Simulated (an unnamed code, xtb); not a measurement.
Ranking isomers of C4H9ClSi2

5 gas-phase structures of C4H9ClSi2, from a drawn sample of its isomers (lower ones may exist). Each was relaxed with GFN2-xTB; where two conformers were screened, the lower at r2SCAN-D4/def2-SVP is listed:

A. `C=C[SiH2]/C=C/[SiH2]Cl`, a singlet
B. `CC1=C[C@@H]([SiH3])[Si@@H]1Cl`, a singlet
C. `C#C[SiH2]CC[SiH2]Cl`, a singlet
D. `C#CC[Si@H](Cl)[SiH2]C`, a singlet
E. `C=C/C([SiH3])=C(\[SiH3])Cl`, a singlet

Q: Estimate their order in r2SCAN-D4/def2-SVP energy at these geometries, lowest first.

A: Calculated order at r2SCAN-D4/def2-SVP: B (0.0), A (47.4), D (66.1), C (73.3), E (194.7) kJ/mol.

Energies above the lowest of each column, in kJ/mol; the last columns are at PBE0-D3(BJ)/def2-SVP geometries and were run for some of them only (a dash: not run or not comparable):

```csv
structure,GFN2-xTB,HF/STO-3G,r2SCAN-D4/def2-SVP,PBE0-D3(BJ)/def2-SVP,CCSD(T)/def2-SVP + ΔMP2/def2-TZVPP
B,0.0,0.0,0.0,0.0,0.0
A,67.2,82.0,47.4,67.5,32.7
D,76.2,34.8,66.1,78.1,58.3
C,62.1,43.2,73.3,93.5,–
E,103.6,255.9,194.7,–,–
```

Every level run on B puts it lowest or level with the lowest. Flexible structures stand in one conformer each, not always the lowest. Frequencies (GFN2-xTB) were run for A, B, D alone. ΔMP2 is the change of the MP2 energy from the smaller to the larger basis.

Over these structures GFN2-xTB departs from r2SCAN-D4/def2-SVP by 30.6 kJ/mol on average once a common shift is removed. The r2SCAN-D4/def2-SVP energy: about 2.7 s on a shared host (unnamed code).

Hardware used for the timed runs behind this: 4 threads of Arm Neoverse V1. The machines were shared with other jobs. The unnamed code was a development build.
